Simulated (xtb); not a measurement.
xtb input (GFN2-xTB):

```bash
xtb mol.xyz --gfn 2 --ohess tight --chrg 0 --uhf 0
```
mol.xyz:
```
2

Li     0.01723014    -0.00493874    -3.22228035
F      0.01613688     0.02800158     3.23062462
```

From its output:

```
[ERROR] Program stopped due to fatal error
-3- Single point calculation terminated
-2- xtb_calculator_singlepoint: Electronic structure method terminated
-1- scf: Self consistent charge iterator did not converge
########################################################################
```

The run did not converge; its last values are not results.
